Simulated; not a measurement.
Program: an electronic-structure code.

Input file:

```yaml
crystal:
  periodic: [false, false, false]
  atoms:
    - { symbol: Si, position_ang: [-0.908307, 1.206443, -0.323868] }
    - { symbol: Al, position_ang: [0.381418, -0.861021, 0.279485] }
    - { symbol: O, position_ang: [2.005663, -1.255045, 0.149528] }
    - { symbol: Se, position_ang: [1.157522, -2.826512, 0.930787] }
    - { symbol: H, position_ang: [-1.498323, 1.423924, -1.651355] }
    - { symbol: H, position_ang: [-1.137972, 2.3122, 0.615423] }
total_charge: 1
basis:
  gaussian: { orbitals: def2-SVP }
hamiltonian:
  xc: hf
neb:
  order_check: false
  images: 5
  f_tol: 0.03
  max_iterations: 8
  optimiser: fire
  climbing: immediate
  final_atoms:
    - { symbol: Si, position_ang: [-1.35340165, 2.05351243, -0.88817483] }
    - { symbol: Al, position_ang: [0.20612003, -0.89861823, -0.05258426] }
    - { symbol: O, position_ang: [1.83758208, -1.02190055, 0.28842886] }
    - { symbol: Se, position_ang: [1.08513125, -2.78928731, 0.66840163] }
    - { symbol: H, position_ang: [-0.73899802, 0.34239749, -0.571893] }
    - { symbol: H, position_ang: [-1.03643268, 2.31388517, 0.5558216] }
  initial_path:
    images:
      - { positions_ang: [[-0.908307, 1.206443, -0.323868], [0.381418, -0.861021, 0.279485], [2.005663, -1.255045, 0.149528], [1.157522, -2.826512, 0.930787], [-1.498323, 1.423924, -1.651355], [-1.137972, 2.3122, 0.615423]] }
      - { positions_ang: [[-0.90225981, 1.32671572, -0.24638159], [0.33192055, -0.76859594, 0.27804126], [1.81574174, -1.25508239, -0.11040085], [1.14653273, -2.73464441, 0.93018189], [-1.07983336, 1.05263168, -1.51329734], [-1.31210085, 2.37896433, 0.66185663]] }
      - { positions_ang: [[-0.89621262, 1.44698843, -0.16889517], [0.2824231, -0.67617087, 0.27659753], [1.62582047, -1.25511977, -0.3703297], [1.13554346, -2.64277681, 0.92957678], [-0.66134372, 0.68133937, -1.37523968], [-1.4862297, 2.44572866, 0.70829025]] }
      - { positions_ang: [[-0.89016543, 1.56726115, -0.09140876], [0.23292566, -0.58374581, 0.27515379], [1.43589921, -1.25515716, -0.63025855], [1.12455419, -2.55090922, 0.92897167], [-0.24285408, 0.31004705, -1.23718203], [-1.66035854, 2.51249299, 0.75472388]] }
      - { positions_ang: [[-1.0445775, 1.72934491, -0.35699745], [0.22399045, -0.68870328, 0.16590777], [1.5697935, -1.17740495, -0.32402941], [1.11141321, -2.63036858, 0.84211499], [-0.4082354, 0.32083053, -1.01541902], [-1.45238326, 2.44629038, 0.68842312]] }
      - { positions_ang: [[-1.19898958, 1.89142867, -0.62258614], [0.21505524, -0.79366076, 0.05666176], [1.70368779, -1.09965275, -0.01780027], [1.09827223, -2.70982795, 0.75525831], [-0.57361671, 0.33161401, -0.79365601], [-1.24440797, 2.38008778, 0.62212236]] }
      - { positions_ang: [[-1.35340165, 2.05351243, -0.88817483], [0.20612003, -0.89861823, -0.05258426], [1.83758208, -1.02190055, 0.28842886], [1.08513125, -2.78928731, 0.66840163], [-0.73899802, 0.34239749, -0.571893], [-1.03643268, 2.31388517, 0.5558216]] }
  spring: -5.0
```

Run as:

```bash
$ dft run input.yaml --threads 1 --pin off --max-ram 2048MiB --backend cpu --events-out ev --progress --plain --runs-dir out
```

Problem. What happens when this is run?

Solution. The program refused the input.

```
Error: invalid value for `neb.spring`: must be finite and > 0; got -5 eV/Å²
```

The run behind this (6 atoms in its input) lasted 0.02 s of wall time on one thread of Arm Neoverse V2. The host was shared, and the program was a development build.
